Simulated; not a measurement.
`C[Si](O)([SiH3])S` + NH₃ → `C[Si](N)(O)[SiH3]` + H₂S  (ligand exchange at the Si–S bond)

Gas-phase electronic energies from the program, PBE0-D4/def2-TZVP geometries. CCSD(T)/CBS adds triple-zeta CCSD(T) − MP2 to the extrapolated MP2 energy (def2 sets, frozen cores). This one scheme is used for every species. DFT in def2-TZVPP. B3LYP here is the variant with VWN-RPA as its local correlation; programs differ in this. Each species was taken in one conformer, which may not be the lowest.

```json
{"level": "PBE-D4", "ΔE (kJ/mol)": "19.7", "difference from CCSD(T)/CBS": "7.9"}
{"level": "r2SCAN-D4", "ΔE (kJ/mol)": "14.2", "difference from CCSD(T)/CBS": "2.4"}
{"level": "PBE0-D4", "ΔE (kJ/mol)": "17.5", "difference from CCSD(T)/CBS": "5.7"}
{"level": "B3LYP-D4", "ΔE (kJ/mol)": "10.8", "difference from CCSD(T)/CBS": "-1.0"}
{"level": "ωB97X-V", "ΔE (kJ/mol)": "10.1", "difference from CCSD(T)/CBS": "-1.7"}
{"level": "ωB97M-V", "ΔE (kJ/mol)": "9.9", "difference from CCSD(T)/CBS": "-1.9"}
{"level": "B2PLYP", "ΔE (kJ/mol)": "8.7", "difference from CCSD(T)/CBS": "-3.1"}
{"level": "PBE", "ΔE (kJ/mol)": "17.5", "difference from CCSD(T)/CBS": "5.7"}
{"level": "r2SCAN", "ΔE (kJ/mol)": "13.8", "difference from CCSD(T)/CBS": "2.0"}
{"level": "PBE0", "ΔE (kJ/mol)": "15.4", "difference from CCSD(T)/CBS": "3.6"}
{"level": "B3LYP", "ΔE (kJ/mol)": "6.8", "difference from CCSD(T)/CBS": "-5.0"}
{"level": "HF/def2-TZVPP", "ΔE (kJ/mol)": "0.6", "difference from CCSD(T)/CBS": "-11.2"}
{"level": "MP2/def2-TZVPP", "ΔE (kJ/mol)": "13.6", "difference from CCSD(T)/CBS": "1.8"}
{"level": "SCS-MP2/def2-TZVPP", "ΔE (kJ/mol)": "9.4", "difference from CCSD(T)/CBS": "-2.4"}
{"level": "CCSD/def2-TZVPP", "ΔE (kJ/mol)": "6.4", "difference from CCSD(T)/CBS": "-5.4"}
{"level": "CCSD(T)/def2-TZVPP", "ΔE (kJ/mol)": "9.1", "difference from CCSD(T)/CBS": "-2.7"}
{"level": "HF/def2-QZVPP", "ΔE (kJ/mol)": "-0.6", "difference from CCSD(T)/CBS": "-12.4"}
{"level": "MP2/def2-QZVPP", "ΔE (kJ/mol)": "14.7", "difference from CCSD(T)/CBS": "2.9"}
{"level": "SCS-MP2/def2-QZVPP", "ΔE (kJ/mol)": "10.5", "difference from CCSD(T)/CBS": "-1.3"}
{"level": "HF/CBS(def2)", "ΔE (kJ/mol)": "-0.7", "difference from CCSD(T)/CBS": "-12.5"}
{"level": "MP2/CBS(def2)", "ΔE (kJ/mol)": "16.2", "difference from CCSD(T)/CBS": "4.4"}
{"level": "CCSD/CBS(def2)", "ΔE (kJ/mol)": "9.0", "difference from CCSD(T)/CBS": "-2.8"}
{"level": "CCSD(T)/CBS", "ΔE (kJ/mol)": "11.8", "difference from CCSD(T)/CBS": "0"}
```

Largest T1 diagnostic among the species: 0.012.

In def2-TZVPP, CCSD(T) changes the Hartree–Fock value by +8.5 kJ/mol (the triples alone add +2.7 kJ/mol) and MP2 changes it by +13.0 kJ/mol. The D4 term adds +3.9 kJ/mol with B3LYP and +2.1 kJ/mol with PBE0; it sums over pairs of atoms, weighted by their polarisabilities, and B3LYP, whose exchange is more repulsive, gets the larger term.

CCSD(T)/CBS has its own doubt, a few kJ/mol and more with outer-core shells, so smaller differences from it don't rank the levels.

Wall times of runs on species here (3 to 14 atoms): B97M-V/def2-TZVPP single point (2 runs), 0.55 to 1.2 s each on 2 threads; PBE0-D4/def2-TZVPP single point (4 runs), 0.25 to 4.3 s each on 2 to 4 threads, plus one NVIDIA H100 GPU for one of the runs; r2SCAN-D4/def2-TZVPP single point (4 runs), 0.45 to 6 s each on 2 to 4 threads, plus one NVIDIA H100 GPU for one of the runs; wB97M-V/def2-TZVPP single point (4 runs), 0.7 to 16 s each on 2 to 4 threads, plus one NVIDIA H100 GPU for one of the runs; CCSD(T)/def2-QZVPP single point (2 runs), 8 to 10 s each on 2 threads; MP2/def2-QZVPP single point (2 runs), 5.5 to 30 s each on 2 to 4 threads, plus one NVIDIA H100 GPU for one of the runs. They ran on AMD EPYC 7R13 or Arm Neoverse V2 (where recorded). Some hosts and some GPUs were shared, so the times are rough. The program was a development build.
